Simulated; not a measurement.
Species: neutral iron. Configuration: [Ar] 3d6 4s1 4f1 (not the ground configuration).

All-electron calculation, non-relativistic Kohn-Sham, exchange-only LDA, spin-polarised, spherical densities, point nucleus; open shells are filled with parallel spins first. Program: a radial shooting solver on a logarithmic mesh with Libxc functionals.

Energy parts (hartree):
total: -1258.82154
kinetic: 1258.82154
electron-nucleus: -2995.52705
Hartree: 528.57358
exchange: -50.68961

Orbitals (lengths in bohr, moments of r in powers of bohr; <r^-3> diverges for s and p1/2; r(max) is where P^2 peaks):
orbital  occ.  eigenvalue (hartree)   r(max)     <r^-3>
1s up       1             -254.3652  0.03902          -
1s down     1             -254.3632  0.03902          -
2s up       1             -29.76008   0.2258          -
2s down     1             -29.67835   0.2256          -
2p up       3             -25.73632   0.1811      461.8
2p down     3             -25.67401   0.1809      463.3
3s up       1              -3.61763   0.7087          -
3s down     1              -3.44203   0.7095          -
3p up       3              -2.44455   0.7156      57.89
3p down     3              -2.27085   0.7169      57.22
3d up       5              -0.55019   0.7041      5.054
3d down     1              -0.38136   0.7106      4.901
4s up       1              -0.39729    2.291          -
4s down     0              -0.27603    2.362          -
4p up       0              -0.21447    2.805      3.341
4p down     0              -0.11811    3.105      2.293
4d up       0              -0.03920    6.271    0.08525
4d down     0              -0.00182    8.225    0.03638
4f up       1              -0.01125    16.81  0.0003377
5s up       0              -0.07144    6.886          -
5s down     0              -0.03345    7.497          -

The highest occupied level is 4f up at -0.306 eV. The configuration is held as typed, so some empty levels lie below it. The density falls to 0.001 e/bohr^3 at r = 3.87 bohr. The spin density at the nucleus is 4.949 e/bohr^3 (1s -0.015, 2s -1.663, 3s 0.653, 4s 5.975), a Fermi contact field of 259 T. Virial ratio -V/T = 2.00000.

Run on one thread of a shared host, so times are rough (Intel(R) Xeon(R) Platinum 8375C CPU @ 2.90GHz): 0.17 s of CPU time, 0.17 s wall, 15 iterations on 2725 mesh points.
